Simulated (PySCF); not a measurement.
C₇H₁₀F₃ (charge +1).
Cartesian coordinates in Å at the PBE0-D3(BJ)/def2-SVP level; atoms count from 1:
```xyz
20
C7H10F3 angstrom
C     -0.1201   -1.9398    0.4289
C      0.1655   -0.6967   -0.0559
C      1.5919   -0.2070   -0.0248
C      1.9321    0.4084    1.3242
F      1.7865   -0.4891    2.2977
F      1.1045    1.4302    1.5979
F      3.1704    0.8597    1.3387
C     -0.8976    0.1473   -0.5236
C     -0.5826    1.4694   -1.0829
C     -2.3166   -0.2176   -0.4696
H      0.6812   -2.5883    0.7958
H     -1.1314   -2.3478    0.4720
H      1.8100    0.5353   -0.8023
H      2.2871   -1.0431   -0.1817
H     -0.0043    2.0517   -0.3434
H     -1.4706    2.0305   -1.3940
H      0.0983    1.3517   -1.9474
H     -2.8142    0.5289    0.1812
H     -2.5595   -1.2205   -0.1105
H     -2.7701   -0.0483   -1.4625
```

Computed with PBE0-D3(BJ)/def2-SVP geometry optimisation, gas phase (PySCF 2.14.0).

Masses are those of the commonest isotopes; rigid-rotor values at the optimised geometry. The values belong to one conformer with, in the numbering `[CH2:1]=[C:2]([CH2:3][C:4]([F:5])([F:6])[F:7])[C+:8]([CH3:9])[CH3:10]`, C1–C2–C3–C4 -85°.

Q: Give the principal moments of inertia and the rotational constants in GHz.

A: Ia = 225.73, Ib = 569.39, Ic = 667.51 u·Å²; 505379 MHz·u·Å²/I gives 2239, 887.6 and 757.1 MHz, that is A = 2.2388, B = 0.8876, C = 0.7571 GHz.

Q: What kind of rotor is it?

A: An asymmetric top: κ = (2 × 887.6 − 2239 − 757.1)/(2239 − 757.1) = -0.82.

Q: What does the inertial defect say?

A: Not planar: Δ = Ic − Ia − Ib = -127.61 u·Å². For a rigid frame Δ = −2 Σ m c², so Σ m c² = 63.81 u·Å² lies off the ab plane: 11.22 from hydrogen and 52.59 from heavier atoms. The atom farthest from that plane is 1.76 Å away.

Q: Give the other two planar moments, Paa and Pbb, and the rms extents of the mass along the axes.

A: Paa = Σ m a² = (Ib + Ic − Ia)/2 = 505.58 and Pbb = Σ m b² = (Ia + Ic − Ib)/2 = 161.93 u·Å². With the mass M = 151.07 u, the rms extents √(P/M) along a, b and c are 1.83, 1.04, 0.65 Å.

Q: Predict some low-J microwave lines.

A: The dipole components (about the centre of mass, as the species is charged) are |μa| = 8.73 D, |μb| = 1.06 D, |μc| = 1.83 D. The squared components, which scale the intensities, stand as 1.00 : 0.01 : 0.04 (a : b : c). Some lines, for components of 0.1 D or more:

| type | branch | J(Ka,Kc) | MHz | lower level (cm⁻¹) |
| --- | --- | --- | --- | --- |
| a | Q | 5(2,3) ← 5(2,4) | 300 | 1.011 |
| a | Q | 2(1,1) ← 2(1,2) | 391 | 0.205 |
| b | Q | 2(1,1) ← 2(0,2) | 1621 | 0.164 |
| a | R | 1(0,1) ← 0(0,0) | 1645 | 0.000 |
| b | Q | 5(1,4) ← 5(0,5) | 2627 | 0.813 |
| a | R | 2(1,1) ← 1(1,0) | 3420 | 0.104 |
| b | R | 3(0,3) ← 2(1,2) | 3669 | 0.205 |
| a | R | 3(0,3) ← 2(0,2) | 4898 | 0.164 |
| a | R | 4(2,2) ← 3(2,1) | 6659 | 0.520 |
| b | R | 5(0,5) ← 4(1,4) | 7181 | 0.573 |
| c | R | 2(2,0) ← 1(1,0) | 7483 | 0.104 |
| c | R | 3(2,1) ← 2(1,1) | 9033 | 0.218 |
| c | Q | 4(4,1) ← 4(3,1) | 9897 | 0.975 |
| b | R | 5(2,4) ← 4(1,3) | 11819 | 0.617 |
| b | R | 5(3,3) ← 4(2,2) | 15230 | 0.742 |
| b | R | 4(4,0) ← 3(3,1) | 16496 | 0.755 |
| c | R | 5(5,1) ← 4(4,1) | 20973 | 1.305 |

Q: Estimate the classical rotational partition function at 10 K, 25 K and 200 K.

A: Point group C1, symmetry number σ = 1; q = (√π/σ)·√((kT/h)³/(ABC)), k/h = 20836.6 MHz/K: 4350 at 10 K, 17200 at 25 K, 389000 at 200 K.

No PBE0-D3(BJ)/def2-SVP frequencies stand behind this structure, so it isn't proved a minimum. Zero-point vibration and centrifugal distortion are left out. A rigid rotor knows nothing of internal rotation, which can split or shift real lines.

The PBE0-D3(BJ)/def2-SVP geometry optimisation behind this (20 atoms in its input) took 4.8 min of wall time on one thread of Arm Neoverse V1, with a peak memory of 0.81 GiB. The host was shared, so the time is rough.
